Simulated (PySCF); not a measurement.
Members of one series of related molecules.

All values: PBE0/pcSseg-1 (PySCF) at GFN2-xTB geometries, gas phase, one conformer each.

(1) Rank by the lowest Hirshfeld charge on any atom, highest value first.
A. `S(C[SiH3])[Si@@H](CF)CC`
B. `CC[Si@@H](CF)C[SiH3]`
C. `C[C@@H]1[SiH2]C[Si@H]1CF`

(2) Rank by HOMO–LUMO gap, highest first.
A. `CCS[Si@@H](CF)C[SiH3]`
B. `CC[Si@H](C[SiH3])[SiH2]CF`
C. `CC[Si@H](C[SiH3])CCF`
D. `CC[Si@H](C[SiH3])[SiH2]F`
E. `CC[Si@@H](CF)[SiH2][SiH3]`

(3) Rank by dipole moment, highest first.
A. `[CH3:1][CH2:2][S:3][Si@@H:4]([CH2:5][F:6])[CH2:7][SiH3:8]` with C1–C2–S3–Si4 82°, C2–S3–Si4–C5 62°, S3–Si4–C5–F6 166°, S3–Si4–C7–Si8 -62°
B. `[CH3:1][CH2:2][Si@@H:3]([CH2:4][F:5])[CH2:6][SiH3:7]` with C1–C2–Si3–C4 -33°, C2–Si3–C4–F5 -179°, C2–Si3–C6–Si7 -48°
C. `[CH3:1][SiH2:2][Si@@H:3]([CH2:4][F:5])[CH2:6][SiH3:7]` with C1–Si2–Si3–C4 -61°, Si2–Si3–C4–F5 57°, Si2–Si3–C6–Si7 176°
D. `[CH3:1][CH2:2][Si@@H:3]([CH2:4][F:5])[SiH2:6][SiH3:7]` with C1–C2–Si3–C4 -74°, C2–Si3–C4–F5 163°, C2–Si3–Si6–Si7 -75°
E. `[CH3:1][CH2:2][Si@H:3]([CH2:4][SiH3:5])[CH2:6][CH2:7][F:8]` with C1–C2–Si3–C4 176°, C2–Si3–C4–Si5 -173°, C2–Si3–C6–C7 61°, Si3–C6–C7–F8 180°
F. `[CH3:1][CH2:2][Si@@H:3]([CH2:4][F:5])[CH2:6][NH:7][SiH3:8]` with C1–C2–Si3–C4 179°, C2–Si3–C4–F5 173°, C2–Si3–C6–N7 175°, Si3–C6–N7–Si8 -156°

## Answers

(1) A (-0.158 e), B (-0.247 e), C (-0.257 e).

(2) C (8.77 eV), B (7.94 eV), E (7.62 eV), D (7.41 eV), A (6.93 eV).

(3) F (2.70 D), E (2.38 D), D (2.20 D), B (1.98 D), A (1.77 D), C (0.76 D).

All values together:

| SMILES | change | formula | μ (D) | HOMO (eV) | LUMO (eV) | lowest IAO charge (e) | highest IAO charge (e) | lowest Hirshfeld charge (e) | highest Hirshfeld charge (e) |
| --- | --- | --- | --- | --- | --- | --- | --- | --- | --- |
| CC[Si@@H](CF)C[SiH3] | parent | C4H13FSi2 | 1.98 | -8.10 | 0.68 | -0.825 (C) | +0.902 (Si) | -0.247 (C) | +0.365 (Si) |
| CC[Si@H](C[SiH3])CCF | CH2 inserted into a Si-C bond | C5H15FSi2 | 2.38 | -8.18 | 0.59 | -0.825 (C) | +0.901 (Si) | -0.248 (C) | +0.373 (Si) |
| CC[Si@@H](CF)[SiH2][SiH3] | C replaced by Si | C3H13FSi3 | 2.20 | -8.10 | -0.48 | -0.522 (C) | +0.615 (Si) | -0.154 (C) | +0.275 (Si) |
| CC[Si@H](CF)SC[SiH3] | S inserted into a Si-C bond | C4H13FSSi2 | 1.82 | -6.96 | -0.02 | -0.612 (C) | +0.827 (Si) | -0.158 (C) | +0.336 (Si) |
| C[C@@H]1[SiH2]C[Si@H]1CF | ring closed by a new Si-C bond | C4H11FSi2 | 1.81 | -7.53 | -0.11 | -0.832 (C) | +0.892 (Si) | -0.257 (C) | +0.366 (Si) |
| CC[Si@H](C[SiH3])[SiH2]CF | SiH2 inserted into a Si-C bond | C4H15FSi3 | 1.71 | -7.97 | -0.04 | -0.808 (C) | +0.617 (Si) | -0.244 (C) | +0.310 (Si) |
| CC[Si@H](C[SiH3])[SiH2]F | C replaced by Si | C3H13FSi3 | 2.31 | -8.17 | -0.75 | -0.815 (C) | +0.790 (Si) | -0.247 (C) | +0.329 (Si) |
| CCS[Si@@H](CF)C[SiH3] | S inserted into a C-Si bond | C4H13FSSi2 | 1.77 | -6.90 | 0.03 | -0.820 (C) | +0.827 (Si) | -0.244 (C) | +0.332 (Si) |
| CC[Si@H](CF)C[SiH2][SiH3] | SiH2 inserted into a C-Si bond | C4H15FSi3 | 1.66 | -7.94 | 0.03 | -0.810 (C) | +0.903 (Si) | -0.246 (C) | +0.366 (Si) |
| CC[Si@@H](CF)CN[SiH3] | NH inserted into a C-Si bond | C4H14FNSi2 | 2.70 | -6.48 | 0.52 | -0.675 (N) | +0.896 (Si) | -0.246 (N) | +0.366 (Si) |
| C[SiH2][Si@@H](CF)C[SiH3] | C replaced by Si | C3H13FSi3 | 0.76 | -7.91 | 0.00 | -0.810 (C) | +0.609 (Si) | -0.245 (C) | +0.316 (Si) |

Conformers: `[CH3:1][CH2:2][Si@@H:3]([CH2:4][F:5])[CH2:6][SiH3:7]` with C1–C2–Si3–C4 -33°, C2–Si3–C4–F5 -179°, C2–Si3–C6–Si7 -48°; `[CH3:1][CH2:2][Si@H:3]([CH2:4][SiH3:5])[CH2:6][CH2:7][F:8]` with C1–C2–Si3–C4 176°, C2–Si3–C4–Si5 -173°, C2–Si3–C6–C7 61°, Si3–C6–C7–F8 180°; `[CH3:1][CH2:2][Si@@H:3]([CH2:4][F:5])[SiH2:6][SiH3:7]` with C1–C2–Si3–C4 -74°, C2–Si3–C4–F5 163°, C2–Si3–Si6–Si7 -75°; `[CH3:1][CH2:2][Si@H:3]([CH2:4][F:5])[S:6][CH2:7][SiH3:8]` with C1–C2–Si3–C4 58°, C2–Si3–C4–F5 54°, C2–Si3–S6–C7 -60°, Si3–S6–C7–Si8 -177°; `[CH3:1][C@@H:2]1[SiH2:3][CH2:4][Si@H:5]1[CH2:6][F:7]` with C4–Si5–C6–F7 -70°; `[CH3:1][CH2:2][Si@H:3]([CH2:4][SiH3:5])[SiH2:6][CH2:7][F:8]` with C1–C2–Si3–C4 -62°, C2–Si3–C4–Si5 171°, C2–Si3–Si6–C7 61°, Si3–Si6–C7–F8 49°; `[CH3:1][CH2:2][Si@H:3]([CH2:4][SiH3:5])[SiH2:6][F:7]` with C1–C2–Si3–C4 63°, C2–Si3–C4–Si5 170°, C2–Si3–Si6–F7 -53°; `[CH3:1][CH2:2][S:3][Si@@H:4]([CH2:5][F:6])[CH2:7][SiH3:8]` with C1–C2–S3–Si4 82°, C2–S3–Si4–C5 62°, S3–Si4–C5–F6 166°, S3–Si4–C7–Si8 -62°; `[CH3:1][CH2:2][Si@H:3]([CH2:4][F:5])[CH2:6][SiH2:7][SiH3:8]` with C1–C2–Si3–C4 178°, C2–Si3–C4–F5 -72°, C2–Si3–C6–Si7 169°, Si3–C6–Si7–Si8 174°; `[CH3:1][CH2:2][Si@@H:3]([CH2:4][F:5])[CH2:6][NH:7][SiH3:8]` with C1–C2–Si3–C4 179°, C2–Si3–C4–F5 173°, C2–Si3–C6–N7 175°, Si3–C6–N7–Si8 -156°; `[CH3:1][SiH2:2][Si@@H:3]([CH2:4][F:5])[CH2:6][SiH3:7]` with C1–Si2–Si3–C4 -61°, Si2–Si3–C4–F5 57°, Si2–Si3–C6–Si7 176°.

Task: Give the shifts from the parent, `CC[Si@@H](CF)C[SiH3]`.

Result: 
```tsv
SMILES	change in μ (D)	change in HOMO (eV)	change in LUMO (eV)
CC[Si@H](C[SiH3])CCF	+0.40	-0.08	-0.09
CC[Si@@H](CF)[SiH2][SiH3]	+0.22	0.00	-1.16
CC[Si@H](CF)SC[SiH3]	-0.16	+1.14	-0.70
C[C@@H]1[SiH2]C[Si@H]1CF	-0.17	+0.57	-0.79
CC[Si@H](C[SiH3])[SiH2]CF	-0.27	+0.13	-0.72
CC[Si@H](C[SiH3])[SiH2]F	+0.33	-0.07	-1.43
CCS[Si@@H](CF)C[SiH3]	-0.21	+1.20	-0.65
CC[Si@H](CF)C[SiH2][SiH3]	-0.32	+0.16	-0.65
CC[Si@@H](CF)CN[SiH3]	+0.72	+1.62	-0.16
C[SiH2][Si@@H](CF)C[SiH3]	-1.22	+0.19	-0.68
```

Run times: 11 timed runs behind this (PBE0/pcSseg-1 NMR shielding; inputs of 18 to 23 atoms) needed 28 to 49 s of wall time each (median 36 s), on one thread of Arm Neoverse V1 or Arm Neoverse V2. The hosts were shared with other jobs, which can slow a run.
